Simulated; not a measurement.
All-electron atom: Bi2+ in [Hg] 6p1. Calculated with a radial shooting solver on a logarithmic mesh with Libxc functionals: non-relativistic Kohn-Sham, r2SCAN, spin-polarised, spherical densities, point nucleus; open shells are filled with parallel spins first (spin-orbit coupling, left out, can overturn this in heavy ions); meta-GGA in the generalised Kohn-Sham scheme; relativity is left out, which matters for an element this heavy.

Local quantities along the radius. ELF = 1/(1 + alpha^2) is the electron localisation function; alpha = (tau - tau_W)/tau_unif compares the Pauli kinetic energy density with that of the uniform gas (summed over spins); r v_xc is r times the local exchange-correlation potential of spin up (hartree bohr, multiplicative part alone).

r (bohr)    ELF    alpha    r v_xc
0.001111  0.999  0.02512   -0.1229
0.001506  0.999  0.02744   -0.1526
0.002041  0.999  0.03093   -0.1909
0.002767  0.999  0.03639   -0.2393
0.00372   0.998  0.04509   -0.2971
0.005041  0.996  0.06071   -0.3677
0.006832  0.992  0.09073   -0.4487
0.00926   0.977   0.1550   -0.5386
0.01255   0.913   0.3085   -0.6339
0.01701   0.682   0.6821   -0.6528
0.02305   0.376    1.289   -0.6082
0.03124   0.375    1.291   -0.7099
0.04234   0.624   0.7761   -0.9801
0.05738   0.705   0.6462    -1.112
0.07714   0.490    1.019    -1.084
0.1046    0.403    1.218    -1.128
0.1417    0.660   0.7176    -1.497
0.192     0.560   0.8868    -1.415
0.2603    0.314    1.477    -1.218
0.3527    0.678   0.6888    -1.793
0.478     0.642   0.7463    -1.674
0.6479    0.267    1.656    -1.288
0.878     0.615   0.7911    -1.528
1.19      0.677   0.6907    -1.448
1.613     0.359    1.335    -1.078
2.168     0.324    1.443    -1.079
2.939     0.595   0.8242   -0.9463
3.983     0.420    1.174   -0.4109
5.397     0.032    5.468   -0.1319
7.315     0.000    57.67  -0.06101

On this mesh the ELF has minima near r = 0.027, 0.090, 0.26, 0.65, 1.9 bohr, which separate the shells, and maxima near 0.057 (0.71), 0.16 (0.68), 0.41 (0.73), 1.0 (0.72), 2.9 (0.60).

The calculation behind this needed 0.24 s on one thread (processor not recorded).
